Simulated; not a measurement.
Results of a calculation; reference values are marked as such.
All-electron atom: the tantalum ion Ta3.25+ in [Xe] 4f14 5d(up 1.75, down 0) (fractional occupations, a model configuration).

Level of theory: scalar-relativistic Kohn-Sham, BLYP, spin-polarised, spherical densities, point nucleus (a radial shooting solver on a logarithmic mesh with Libxc functionals).

Energy parts (hartree):
| part | energy |
|---|---|
| total | -15603.5053 |
| kinetic | 17147.7854 |
| electron-nucleus | -38457.7786 |
| Hartree | 6021.6609 |
| exchange-correlation | -315.1730 |

Orbitals (lengths in bohr, moments of r in powers of bohr; r(90%) holds 90 % of the orbital's charge):
orbital  occ.  eigenvalue (hartree)  r(90%)       <r^4>
1s down     1             -2477.302  0.0339   6.199e-07
1s up       1             -2477.301  0.0339   6.199e-07
2s up       1             -426.5878   0.122  0.00009377
2s down     1             -426.5848   0.122  0.00009377
2p up       3             -373.9612   0.115  0.00007324
2p down     3             -373.9588   0.115  0.00007324
3s up       1             -98.60438   0.300    0.003462
3s down     1             -98.60373   0.300    0.003462
3p up       3             -82.95583   0.306    0.003713
3p down     3             -82.95505   0.306    0.003713
3d up       5             -64.70445   0.288    0.002875
3d down     5             -64.70260   0.288    0.002875
4s up       1             -21.01526   0.659     0.08200
4s down     1             -21.01276   0.659     0.08200
4p up       3             -15.88283   0.709      0.1094
4p down     3             -15.88051   0.709      0.1094
4d up       5              -9.31717   0.785      0.1634
4d down     5              -9.31434   0.785      0.1631
5s up       1              -3.84324    1.58       2.681
5s down     1              -3.81361    1.57       2.642
5p up       3              -2.59854    1.86       5.182
5p down     3              -2.55936    1.86       5.125
4f up       7              -2.06214    1.07      0.6578
4f down     7              -2.05488    1.06      0.6363
5d up    1.75              -1.19701    2.75       23.84
5d down     0              -1.15150    2.79       25.27

The highest occupied level is 5d up at -32.572 eV. Spin moment in Bohr magnetons: 1.75. The density falls to 0.001 e/bohr^3 at r = 3.31 bohr.

The calculation behind this took 0.37 s (wall time) on one thread (processor not recorded).
